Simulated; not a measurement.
Results of a calculation; reference values are marked as such.
The protactinium ion Pa89+, 2 electrons, occupied as [He] (the NIST ground configuration).

Level of theory: non-relativistic Kohn-Sham, exchange-only LDA, spin-polarised, spherical densities, point nucleus; relativity is left out, which matters for an element this heavy (a radial shooting solver on a logarithmic mesh with Libxc functionals).

Energy parts (hartree):
part                   energy
total              -8216.1818
kinetic             8216.1818
electron-nucleus  -16497.0328
Hartree              113.2358
exchange             -48.5667

Orbitals (lengths in bohr, moments of r in powers of bohr; <r^-3> diverges for s and p1/2; r(90%) holds 90 % of the orbital's charge):
orbital  occ.  eigenvalue (hartree)  r(90%)  <r^-3>      <r^2>  <1/r>
1s          2             -4059.567  0.0294       -  0.0003660  90.64

The highest occupied level is 1s at -110466 eV. Virial ratio -V/T = 2.00000. Summed over all electrons, <r^2> = 0.0007321 bohr^2, which gives a Langevin (diamagnetic) susceptibility term of -0.00058 x 10^-6 cm^3/mol. The density falls to 0.001 e/bohr^3 at r = 0.11 bohr. The electron density at the nucleus is 4.758e+05 e/bohr^3.

Cost: the calculation behind this took 0.08 s (wall time) on one thread (processor not recorded).
